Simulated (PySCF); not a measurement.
Species: C6H9O2 (doublet state).
Z-matrix (Å and degrees, GFN2-xTB geometry), rows numbered from 1:
```
C 
C   1  1.5229
C   2  1.5309  1  111.84
C   3  1.4736  2  111.02  1  -166.15
C   4  1.4310  3  123.58  2    11.13
O   5  1.2192  4  122.89  3  -169.68
O   5  1.3586  4  118.48  3     8.96
C   7  1.4145  5  118.47  4     8.87
H   1  1.0868  2  110.62  3  -177.83
H   1  1.0873  2  110.20  3   -57.95
H   1  1.0879  2  110.63  3    62.09
H   2  1.0952  1  109.38  3   120.61
H   3  1.1007  2  109.26  1   -45.90
H   3  1.0955  2  111.40  1    70.59
H   4  1.0777  3  119.92  2  -165.37
H   8  1.0924  2  111.46  1   -57.01
H   8  1.0990  2  109.76  1    63.40
```

The hyperfine couplings belong to this conformer and change with its torsions.

As a line formula: `C[C@@H]1C[CH]C(=O)OC1` [radical].

Level of theory: PySCF, UKS B3LYP, pcH-1 on C H O, non-relativistic, mean-field spin-orbit, GIAO. The structure is a single GFN2-xTB conformer in the gas phase; no vibrational or solvent corrections. Couplings are sensitive to structure, and on GFN2-xTB geometries they can be far from those on DFT ones. No stability test was run, so a lower SCF solution isn't excluded.

Task: The isotropic 17O couplings are -16.0, +3.4 MHz. Assign them to O6; O7.

Result: 
| site | a_iso (MHz) | ρ(0) (bohr⁻³) | position | distance from C4 (Å) | spin population | largest \|T\| (MHz) |
| --- | --- | --- | --- | --- | --- | --- |
| O6 | -16.0 | +0.0265 | 2 bonds from C4 | 2.33 | +0.24 | 74.4 |
| O7 | +3.4 | -0.0055 | 2 bonds from C4 | 2.40 | +0.01 | 3.4 |

ρ(0) is the spin density at the nucleus and T the dipolar tensor; entries for several nuclei are means. Largest spin populations (Mulliken): C4 (+0.87), O6 (+0.24), C5 (-0.09) and C3 (-0.07). The positive populations add up to 1.20 and the negative ones to -0.20, together 2S = 1. The angles at C4 add up to 359.9°, so it is planar; its axial dipolar tensor and the negative coupling of its proton fit spin in a p orbital normal to that plane.

β density exceeds α density at some nuclei, such as C5 (-0.0383), C3 (-0.0245) and H15 (-0.0120), spin density in bohr⁻³. In a single determinant that takes different orbitals for the two spins, that is spin polarisation.

Nuclei that the bonding pattern makes equivalent are averaged, as if the motion that swaps them (rotation, inversion, ring flip) were fast.

Time and hardware: the PySCF run behind this (17 atoms in its input) took 79 s of wall time on one thread of Arm Neoverse V1, with a peak memory of 1.1 GiB. The host was shared with other jobs, which can slow a run.
